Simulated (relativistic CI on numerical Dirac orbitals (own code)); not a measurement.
# Forbidden transitions in Lr8+

Method of calculation: Dirac-Coulomb-Breit CI, KLI orbitals optimised for each configuration, model QED (radiative potential, 1s self-energy scaled to tabulated hydrogen-like ionisation energies), unscaled Slater integrals (own radial code, finite nucleus).

Configurations in the expansion (outside the closed core [Xe] 4f14 5d10): 5f9 6s2 6p6, 5f10 6s2 6p5, 5f8 6s2 6p6 6d, 5f10 6s 6p6, 5f8 6s2 6p6 7s, 5f8 6s2 6p6 7p, 5f8 6s2 6p6 8s, 5f9 6s 6p6 7s, 5f10 6p6 7s, 5f11 6p6, 5f12 6p5, 5f10 6p6 7p, 5f11 6p5 7p. Double excitations out of closed p, d and f shells are left out; levels of such configurations are missing from the list, as are those of other unlisted configurations, and high levels can miss mixing partners.

| λ vac (Å) | Lower | Upper | Type | A (s⁻¹) | E lower (cm⁻¹) | E upper (cm⁻¹) |
| --- | --- | --- | --- | --- | --- | --- |
| 2844.3 | 5f10 6s2 6p5 6K°_19/2 [1] | 5f10 6s2 6p5 4L°_19/2 [28] | M1 | 2.54e+02 | 0.0 | 35157.6 |
| 3676.9 | 5f9 6s2 6p6 6H°_15/2 [2] | 5f9 6s2 6p6 6H°_15/2 [26] | M1 | 2.75e+02 | 6273.4 | 33470.0 |
| 3774.6 | 5f10 6s2 6p5 6I°_17/2 [3] | 5f10 6s2 6p5 4L°_19/2 [28] | M1 | 8.59e+00 | 8664.6 | 35157.6 |
| 4235.8 | 5f10 6s2 6p5 6I°_17/2 [3] | 5f10 6s2 6p5 6I°_15/2 [23] | M1 | 3.53e+02 | 8664.6 | 32272.9 |
| 4536.8 | 5f10 6s2 6p5 4H°_13/2 [5] | 5f10 6s2 6p5 4I°_13/2 [33] | M1 | 3.16e+01 | 14615.6 | 36657.5 |
| 4577.3 | 5f10 6s2 6p5 6K°_19/2 [1] | 5f10 6s2 6p5 6K°_17/2 [9] | M1 | 3.84e+02 | 0.0 | 21847.1 |
| 4799.7 | 5f10 6s2 6p5 4H°_13/2 [5] | 5f10 6s2 6p5 6G°_11/2 [29] | M1 | 6.72e+01 | 14615.6 | 35450.3 |
| 5466.4 | 5f10 6s2 6p5 6H°_15/2 [7] | 5f10 6s2 6p5 4I°_13/2 [33] | M1 | 2.21e+01 | 18363.9 | 36657.5 |
| 5485.9 | 5f10 6s2 6p5 4H°_13/2 [5] | 5f10 6s2 6p5 4H°_11/2 [24] | M1 | 1.47e+02 | 14615.6 | 32844.1 |
| 5538.9 | 5f9 6s2 6p6 6H°_15/2 [2] | 5f9 6s2 6p6 6H°_13/2 [13] | M1 | 1.43e+02 | 6273.4 | 24327.5 |
| 5965.4 | 5f9 6s2 6p6 4F°_9/2 [4] | 5f9 6s2 6p6 6H°_9/2 [21] | M1 | 2.64e+01 | 13836.6 | 30599.9 |
| 5971.4 | 5f10 6s2 6p5 6I°_17/2 [3] | 5f10 6s2 6p5 4I°_15/2 [14] | M1 | 1.37e+01 | 8664.6 | 25411.1 |
| 6073.9 | 5f9 6s2 6p6 4F°_9/2 [4] | 5f9 6s2 6p6 4F°_7/2 [20] | M1 | 1.55e+02 | 13836.6 | 30300.6 |
| 6239.4 | 5f9 6s2 6p6 4F°_9/2 [4] | 5f9 6s2 6p6 6F°_11/2 [19] | M1 | 2.86e+01 | 13836.6 | 29863.8 |
| 6281.9 | 5f9 6s2 6p6 4G°_11/2 [6] | 5f9 6s2 6p6 6H°_9/2 [21] | M1 | 1.42e+02 | 14681.2 | 30599.9 |
| 6476.4 | 5f9 6s2 6p6 6H°_15/2 [2] | 5f9 6s2 6p6 6H°_13/2 [8] | M1 | 6.52e+01 | 6273.4 | 21714.1 |
| 6586.5 | 5f9 6s2 6p6 4G°_11/2 [6] | 5f9 6s2 6p6 6F°_11/2 [19] | M1 | 3.04e+01 | 14681.2 | 29863.8 |
| 7243.9 | 5f9 6s2 6p6 4F°_9/2 [4] | 5f9 6s2 6p6 6F°_7/2 [17] | M1 | 2.41e+01 | 13836.6 | 27641.4 |
| 7386.2 | 5f10 6s2 6p5 6H°_15/2 [7] | 5f10 6s2 6p5 6I°_13/2 [22] | M1 | 8.27e+01 | 18363.9 | 31902.6 |
| 8891.7 | 5f10 6s2 6p5 4I°_15/2 [14] | 5f10 6s2 6p5 4I°_13/2 [33] | M1 | 4.31e+01 | 25411.1 | 36657.5 |

Terms are leading LS components. Brackets give the number of a level in order of energy, since labels repeat. The list gives strong lines, with weight on those to low levels, among the lowest 400 of 9697 levels, so that lines to higher ones, which can be the strongest, are missing. Levels whose partners in the same complex of configurations lie outside the list can be far off, and so can their lines. Rates are taken at the computed energies, electric ones in the length gauge.

At this charge configurations can still be misplaced by up to about 7 % of their energy. Terms inside the open d or f shell come out 10 to 20 % too wide with unscaled integrals. Levels and lines within the n = 5 or 6 shells can be off by up to 10 % or somewhat more, and those that change n by about 2 %, since core polarisation is missing. Levels that differ in their count of f electrons can be misplaced by several ten thousand cm⁻¹, since the correlation energy of f electrons is missing or only estimated; rates across such gaps can be off by orders of magnitude. The computed lowest level isn't the tabulated ground level, which NIST ASD gives as 5f9 6H°15/2.

LS names give the leading component of a level, which can be under half, so a name can repeat, a term be missing and a line seem to break the LS rules.

Cost: the run behind this needed 15 s (wall time) on one thread of Arm Neoverse V1. The host was shared with other jobs.
